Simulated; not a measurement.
Reactions of GeH₈Si₂, SMILES `[SiH3][SiH2][GeH3]`.

Calculated with an electronic-structure code (gas phase, PBE0-D4/def2-TZVP geometries, no zero-point term in ΔE). CCSD(T)/CBS is the MP2 limit (def2-TZVPP, def2-QZVPP) plus CCSD(T) − MP2 in def2-TZVPP, frozen cores. This one scheme is used for every species. DFT in def2-TZVPP. Elements past krypton have def2 core potentials. For Ga, Ge, I, Se, Te outer-core shells are correlated without core-valence functions, which leaves a few kJ/mol of doubt a bond. Scalar relativity is left out up to krypton. One conformer a species, not always the lowest.

```tsv
reaction	CCSD(T)/CBS(def2) (kcal/mol)
`[SiH3][SiH2][GeH3]` + `O[SiH2]OC=S` → `S=[CH][GeH3]` + `O[SiH2]O[SiH2][SiH3]`	?
`[SiH3][SiH2][GeH3]` + `C=C(Cl)[TeH]` → `C=[C]([GeH3])[TeH]` + `[SiH3][SiH2]Cl`	?
`[SiH3][SiH2][GeH3]` + `C[Se][Ga]([F])[F]` → `[F][GeH2][SiH2][SiH3]` + `C[Se][GaH][F]`	6.3
`[SiH3][SiH2][GeH3]` + `NBCF` → `NB[SiH2][SiH3]` + `F[CH2][GeH3]`	17.2
`[SiH3][SiH2][GeH3]` + `BNC` → `BN(C)[SiH2][SiH3]` + GeH₄	-2.5
`[SiH3][SiH2][GeH3]` + `C[CH2][GeH2][Cl]` → `C[CH2][GeH2][SiH3]` + `Cl[SiH2][GeH3]`	?
`[SiH3][SiH2][GeH3]` + HI → `[SiH3][SiH2]I` + GeH₄	-15.8
`[SiH3][SiH2][GeH3]` + CH₃SH → `CS[SiH2][GeH3]` + SiH₄	-12.0
`[SiH3][SiH2][GeH3]` + `B[O][Al]([OH])[F]` → `BO[SiH2][GeH3]` + `[OH][Al]([F])[SiH3]`	11.6
`[SiH3][SiH2][GeH3]` + `CCl` → `Cl[CH2][GeH3]` + `[SiH3][SiH3]`	10.4
```

Q: Fill in the missing values. (Estimate.)

A: the program gave: `[SiH3][SiH2][GeH3]` + `O[SiH2]OC=S` → `S=[CH][GeH3]` + `O[SiH2]O[SiH2][SiH3]`: -22.1 kcal/mol; `[SiH3][SiH2][GeH3]` + `C=C(Cl)[TeH]` → `C=[C]([GeH3])[TeH]` + `[SiH3][SiH2]Cl`: -29.9 kcal/mol; `[SiH3][SiH2][GeH3]` + `C[CH2][GeH2][Cl]` → `C[CH2][GeH2][SiH3]` + `Cl[SiH2][GeH3]`: -4.3 kcal/mol.

Largest T1 diagnostic: 0.016, for `O[SiH2]OC=S`.

Wall-clock times of runs on species here (2 to 15 atoms): PBE0-D4/def2-TZVPP single point (30 runs), 0.35 to 4.6 s each on 2 to 4 threads, plus one NVIDIA H100 GPU for one of the runs; PBE0-D4/def2-TZVP vibrational analysis (24 runs), 3.6 s to 4.5 min each on 2 to 4 threads. They ran on various AMD EPYC, Arm Neoverse and Intel Xeon processors (where recorded). Some hosts and some GPUs were shared, and the program was a development build.
